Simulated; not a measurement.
Input (r2SCAN/def2-TZVPD):

Input:
```yaml
crystal:
  periodic: [false, false, false]
  atoms:
    - {symbol: Li, position_ang: [-0.00000000, -0.00000000, -0.00000000]}
    - {symbol: F, position_ang: [1.87520030, -0.00004519, -0.02881500]}
    - {symbol: F, position_ang: [-0.93760611, 1.62418276, 0.01147264]}
    - {symbol: F, position_ang: [-0.93759420, -1.62413757, 0.01734236]}
basis:
  gaussian:
    orbitals: def2-TZVPD
hamiltonian:
  xc: {name: r2SCAN}
total_charge: -2
magnetization: {spin_polarized: true, initial_magnetization: 2}
```

Output:

```
Functional definition: r2SCAN
integrals: 0.04 GiB planned
756 factors; their error is unknown
mean field: 0.46 GiB planned
mean field evaluation 1: about -8320.8154 eV, gradient 9.6e1 eV
mean field evaluation 2: about -8300.9961 eV, gradient 1.4e2 eV
mean field evaluation 4: about -8341.0174 eV, gradient 5.7e1 eV
mean field evaluation 8: about -8349.6784 eV, gradient 2.9e1 eV
mean field evaluation 16: about -8354.1446 eV, gradient 5.0e-4 eV
mean field evaluation 32: about -8352.7288 eV, gradient 1.7e1 eV
mean field evaluation 64: about -8354.0393 eV, gradient 9.8e-5 eV
mean field evaluation 96: about -8353.9515 eV, gradient 2.1e0 eV
mean field evaluation 128: about -8353.9410 eV, gradient 5.3e-1 eV
mean field evaluation 160: about -8353.8757 eV, gradient 6.1e0 eV
mean field -8354.14461674 eV, -307.0091520227 hartree, gradient 2.4e-6 eV, S^2 2.006254; 10 other end points of the search recorded, 0 dependent functions left out
reference -8354.14466666 eV, -307.0091538570 hartree; 17, 15 occupied and 120, 122 virtual orbitals, 756 factors
Total energy: -8354.14466666 eV, -307.0091538570 hartree
```

This state (charge -2, triplet) is run at the relaxed geometry of the species with charge -2 and multiplicity 1, and is a spin state other than that species' own.
